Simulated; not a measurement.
## Reading a saddle point

A first-order saddle point of CH₅BFNS, singlet, PBE0-D4/def2-TZVP, with one imaginary mode of 1392i cm⁻¹:

```xyz
10
angstrom
B -0.6244 0.1644 1.2059
N 0.5052 0.0286 0.1836
C 0.1616 -0.4362 -1.1592
S -0.6388 1.8518 1.6710
H 0.4388 1.3507 0.5583
F -1.3676 -0.8831 1.5260
H 1.3248 -0.4482 0.5472
H -0.2059 -1.4663 -1.1557
H 1.0295 -0.3692 -1.8159
H -0.6232 0.2076 -1.5611
```

Program: an electronic-structure code. Basis: def2-TZVPP and def2-QZVPP. Cores are frozen in the correlated methods. Extrapolation: Hartree–Fock as exp(−7.88 √X), correlation as X^−2.97.

Problem. Which contacts change along the imaginary mode, and what lies on either side? (A judgement: the text doesn't fix the answer.)

Solution. By the calculation: The step is CH₅BFNS ([CH3][NH][B]([F])[SH]) → CH₅N ([CH3][NH2]) + BSF (still joined by a long B–N bond), with the molecules in contact on both sides. Shortening one way: N2–H5; lengthening the same way: B1–N2, S4–H5.
| pair | one side (Å) | saddle (Å) | other side (Å) |
| --- | --- | --- | --- |
| N2–H5 | 2.79 | 1.38 | 1.02 |
| B1–N2 | 1.39 | 1.53 | 1.61 |
| S4–H5 | 1.34 | 1.63 | 2.70 |

Problem. Which side is lower, and how far does the saddle lie above each? (Judge from chemistry; the value comes from the calculation.)

Solution. Computed: The side with B1–N2, S4–H5 short is lower by 85.6 kJ/mol; the saddle lies 176.8 kJ/mol above it and 91.2 kJ/mol above the other (CCSD(T) at an estimated basis limit (MP2 extrapolated from triple and quadruple zeta, plus CCSD(T) − MP2 in triple zeta); electronic energies).

No T1 diagnostic of these runs exceeds 0.015.

Labels in which every atom is bracketed show which atoms are joined, not bond orders.

For scale, one of the runs: CCSD(T)/def2-TZVPP, 236 basis functions, launched by `dft run in.yaml --threads 4 --pin off --events-out ev --progress --plain --max-ram 9574MiB`. Hardware: 4 CPU threads of an Intel Xeon, shared host. Wall time 2.2 min; peak host memory 4.5 GiB.
